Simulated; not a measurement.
The cerium ion Ce52+, configuration [He] 2s2 2p1.75 3s0.25 (fractional occupations, a model configuration). All-electron calculation, Dirac Kohn-Sham, PBE, spin-unpolarised, spherical densities, finite nucleus; open shells fill j = l - 1/2 first; Fermi nuclear charge, rms radius 4.8771 fm. Program: a radial shooting solver on a logarithmic mesh with Libxc functionals.

Normalised radial functions P(r) = r R(r) (large component), r in bohr:

r,2s1/2
0.001329,0.5012
0.001831,0.6489
0.002521,0.8299
0.0035,1.0486
0.004819,1.2842
0.006637,1.5160
0.00914,1.6933
0.01269,1.7302
0.01747,1.5047
0.02406,0.8947
0.0334,-0.1892
0.046,-1.5564
0.06335,-2.8002
0.08724,-3.3123
0.1211,-2.7319
0.1668,-1.5097
0.2297,-0.5008
0.3188,-0.0796
0.4391,-0.0052
0.6046,-0.0001

2s1/2: eigenvalue -10669.4 eV, 1 radial node at r = 0.0318 bohr, <r> = 0.100 bohr, 90 % of the charge inside 0.155 bohr.

Run time: the run behind this took 0.06 s of wall time on one thread (processor not recorded).
